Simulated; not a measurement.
A structure relaxed at PBE0-D4/def2-SVP, charge 0, singlet:

```xyz
10

Cu   -0.6766    0.1060   -0.4212
P    -1.6134   -1.8753   -0.4807
H    -0.9184   -2.9756   -1.0489
H    -2.8320   -2.0325   -1.1912
H    -2.0129   -2.5103    0.7251
S     0.1790    2.0783   -0.4019
C     1.7168    1.8241    0.5531
H     1.5224    1.4722    1.5775
H     2.2308    2.7945    0.6260
H     2.4043    1.1186    0.0622
```

Problem. Give its formula, name or SMILES and point group.

Solution. Cu(PH3)(SMe) (CH6CuPS). Point group Cs (tolerance 0.1 Å).

Problem. Summarise the bond lengths by kind (pairs closer than 1.2 times the sum of covalent radii, bridged metal pairs left out).

Solution. 1 × Cu–P 2.19 Å; 1 × C–S 1.83 Å; 1 × Cu–S 2.15 Å; 3 × H–P 1.42 Å; 3 × C–H 1.10 Å. The metal has 2 neighbours: P 2.19 Å, S 2.15 Å.

The PBE0-D4/def2-SVP relaxation behind this (10 atoms in its input) took 7 s of wall time on 4 threads of Arm Neoverse V2. The host was shared, so the time is rough. The program was a development build.
